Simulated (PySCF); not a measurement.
A small calculation by hand: chemical shift, span and skew from a shielding tensor

Al(H)3(HOMe) (CH₇AlO), SMILES CO.[AlH3] (of its parts, which are bonded in the computed structure), neutral, multiplicity 1. Atoms are numbered in the order given.

```xyz
10

Al     1.2056     0.3333     0.4010
H      1.7537    -1.1655     0.4424
H      1.8491     1.3868    -0.6169
H      0.5945     0.9143     1.7644
C     -1.5997    -0.6807    -0.1063
O     -0.4875     0.0527    -0.6415
H     -2.1163    -0.0996     0.6731
H     -1.1842    -1.5948     0.3364
H     -2.2941    -0.9503    -0.9151
H     -0.7769     0.8387    -1.1278
```

Geometry optimised at B3LYP-D3(BJ)/def2-SVP.

GIAO shieldings from PBE0/pcSseg-1 (PySCF), non-relativistic, no solvent. The symmetric part of the tensor of C5 has the principal values 95.5, 103.8, 183.4 ppm. The same nucleus in TMS has σ = 186.3 ppm at this level (PySCF, at its B3LYP-D3(BJ)/def2-TZVP geometry).

Question: Work out the isotropic shielding, the ¹³C shift against TMS, the span and the skew.

Answer: 
σ(iso) = (σ11 + σ22 + σ33)/3 = 127.6 ppm. δ = σ(ref) − σ(iso) = 186.3 − (127.6) = 58.7 ppm.
Span Ω = σ33 − σ11 = 87.9 ppm. Skew κ = 3(σ(iso) − σ22)/Ω = 0.81. Tumbling in solution averages the tensor to δ; in a static solid the shielding alone would spread this spin-1/2 line over Ω.
